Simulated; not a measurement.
Results of a calculation; reference values are marked as such.
Db IV, 102 electrons, occupied as [Rn] 5f14 6d2. Level of theory: scalar-relativistic Kohn-Sham, PBE, spin-unpolarised, spherical densities, point nucleus (a radial shooting solver on a logarithmic mesh with Libxc functionals).

Radial electron density D(r) = 4 pi r^2 rho(r):

```
   r/bohr * D(r) (the largest magnitude, 215, reaches the edge; | marks zero)
  0.00102 |           *
 0.001188 |             *
 0.001383 |                *
  0.00161 |                   *
 0.001874 |                     *
 0.002182 |                        *
  0.00254 |                            *
 0.002957 |                               *
 0.003443 |                                  *
 0.004008 |                                    *
 0.004666 |                                      *
 0.005432 |                                        *
 0.006323 |                                        *
 0.007361 |                                       *
  0.00857 |                                      *
 0.009977 |                                    *
  0.01161 |                                   *
  0.01352 |                                  *
  0.01574 |                                   *
  0.01832 |                                     *
  0.02133 |                                          *
  0.02483 |                                               *
  0.02891 |                                                    *
  0.03366 |                                                      *
  0.03918 |                                                     *
  0.04562 |                                                 *
   0.0531 |                                            *
  0.06133 |                                          *
   0.0714 |                                             *
  0.08312 |                                                  *
  0.09676 |                                                     *
   0.1126 |                                                   *
   0.1311 |                                            *
   0.1527 |                                     *
   0.1777 |                                   *
   0.2069 |                                      *
   0.2409 |                                        *
   0.2804 |                                    *
   0.3264 |                          *
     0.38 |                  *
   0.4424 |               *
    0.515 |               *
   0.5996 |              *
    0.698 |            *
   0.8126 |         *
    0.946 |       *
    1.101 |     *
    1.282 |   *
    1.493 |  *
    1.738 | *
    2.023 |*
    2.355 *
    2.741 *
    3.192 *
    3.715 *
    4.325 *
    5.035 *
    5.862 *
    6.824 *
```

D(r) has 5 maxima, at r = 0.00627, 0.0345, 0.0991, 0.235, 0.545 bohr, and minima at 0.0137, 0.0613, 0.171, 0.464 bohr, inside which lie 1.79, 10.64, 30.28, 62.99 electrons.

The run behind this took 0.21 s on one thread (processor not recorded).
